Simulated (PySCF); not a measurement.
## Assigning NMR signals

Cartesian coordinates in Å; atom numbers follow the order of the lines, from 1:
```xyz
21

C     3.7878    0.5009   -0.0560
C     2.6352   -0.4736    0.1256
O     1.4310    0.2379    0.2150
Si   -0.0384   -0.3427    0.4487
O    -0.8896    0.9290    0.9921
C    -2.2046    1.1257    0.5769
C    -2.8155   -0.1464   -0.0003
F    -4.1247    0.0977   -0.3482
C    -2.0548   -0.6262   -1.2313
O    -0.7099   -0.8672   -0.9456
H     3.6423    1.0777   -0.9649
H     3.8282    1.1860    0.7860
H     4.7264   -0.0419   -0.1223
H     2.5832   -1.1683   -0.7193
H     2.7675   -1.0621    1.0404
H    -0.0902   -1.4332    1.4218
H    -2.2356    1.9145   -0.1851
H    -2.7932    1.4542    1.4414
H    -2.8241   -0.9306    0.7649
H    -2.1265    0.1389   -2.0144
H    -2.5033   -1.5533   -1.6071
```

[PySCF 2.14: GFN2-xTB structure; σ from GIAO-PBE0/pcSseg-1; gas phase; averaged over atoms made equivalent by symmetry, fast rotation or ring inversion; one computed conformer; relativity neglected]

References, each an isolated molecule treated in the same way: TMS for ¹³C and ¹H.

Task: Assign these signals to the numbered atoms. ¹³C{¹H} NMR (computed): δ 87.6 (CH), 70.5 (CH2), 60.0 (CH2), 19.8 (CH3).

Result: 
| δ (ppm) | atoms | environment | reason |
| --- | --- | --- | --- |
| 87.6 | C7 | sp3 CH bonded to F | pulled downfield by the heteroatom |
| 70.5 | C6/C9 | sp3 CH2 bonded to O | deshielded by the electronegative neighbour |
| 60.0 | C2 | sp3 CH2 bonded to O | – |
| 19.8 | C1 | methyl carbon | saturated and bonded to C and H only |

Task: Assign these signals to the numbered atoms. ¹H NMR (500 MHz, computed): δ 4.77 (m, 1H), 4.64 (m, 2H), 4.60 (s, 1H), 4.31 (m, 2H), 3.96 (q, 2H), 1.28 (t, 3H).

Result: 
| δ (ppm) | atoms | environment | reason |
| --- | --- | --- | --- |
| 4.77 | H19 | hydrogen on an sp3 CH bonded to F | its carbon carries F, an electronegative neighbour |
| 4.64 | H18/H21 | hydrogen on an sp3 CH2 bonded to O | its carbon carries O, hence the downfield position |
| 4.60 | H16 | hydrogen on a silicon bonded to 3 O, in a 6-membered ring | – |
| 4.31 | H17/H20 | hydrogen on an sp3 CH2 bonded to O | its carbon carries O, which withdraws density |
| 3.96 | H14/H15 | hydrogen on an sp3 CH2 bonded to O | – |
| 1.28 | H11/H12/H13 | hydrogen on a methyl carbon | – |

H18/H21 and H16 lie closer than the usual error of such a calculation, so a measured spectrum could show them in the other order.

Splittings by ¹⁹F in the carbon and heteronuclear signals aren't shown, as no couplings were computed. Shifts are as computed. Against solution values, carbons near 30 ppm lie about +3 ppm off and those near 130 ppm about +5 ppm. Of 1211 compounds with measured shifts, 218 miss one by over three times the rms of a fit or turn the order of signals round; such compounds aren't used in these exercises. No couplings were computed; multiplicities are counted from neighbouring protons, with m where these are inequivalent, close in shift, in a saturated or five-membered ring or joined by F or P, and br s for small geminal =CH2 splittings.

Time and hardware: the PBE0/pcSseg-1 NMR shielding run behind this (21 atoms in its input) needed 1.9 min of wall time on one thread of Arm Neoverse N1, with a peak memory of 1 GiB. The host was shared with other jobs.
